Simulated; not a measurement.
`[SiH3][SbH2]` + `C[SiH]([SiH3])[SiH3]` → `C[SiH]([SiH3])[SbH2]` + `[SiH3][SiH3]`  (redistribution)

Gas-phase electronic energies from the program, PBE0-D4/def2-TZVP geometries. CCSD(T)/CBS adds triple-zeta CCSD(T) − MP2 to the extrapolated MP2 energy (def2 sets, frozen cores). Elements past krypton have def2 core potentials. For Sb outer-core shells are correlated without core-valence functions, which leaves a few kJ/mol of doubt a bond.

```json
{"species": "`[SiH3][SbH2]`", "CCSD/def2-SVP energy (Eh)": "-531.26299"}
{"species": "`C[SiH]([SiH3])[SiH3]`", "CCSD/def2-SVP energy (Eh)": "-910.71780"}
{"species": "`C[SiH]([SiH3])[SbH2]`", "CCSD/def2-SVP energy (Eh)": "-860.56029"}
{"species": "`[SiH3][SiH3]`", "CCSD/def2-SVP energy (Eh)": "-581.42140"}
```

(1) Work out ΔE.

Largest T1 diagnostic among the species: 0.014.

Results:

(1) ΔE = (-860.56029) + (-581.42140) − (-531.26299) − (-910.71780) = -0.00090 Eh = -0.6 kcal/mol. CCSD(T)/CBS gives -1.5 kcal/mol.

Leaving LDA and LC-ωPBE aside and taking each functional with its dispersion term where it has one, the values, not all of them listed here, spread over 0.5 kcal/mol, from BHLYP-D4 to B97M-V. At CCSD(T), def2-SVP lies +0.8 kcal/mol from the extrapolated value and def2-TZVPP +0.3 kcal/mol.

Wall times of runs on species here (7 to 14 atoms): PBE0-D4/def2-TZVPP single point (4 runs), 1.5 to 8 s each; PBE0-D4/def2-TZVP vibrational analysis (4 runs), 20 s to 5.2 min each. They ran on 2 to 4 threads of Arm Neoverse N1 (where recorded). Some hosts were shared, so the times are rough. The program was a development build.
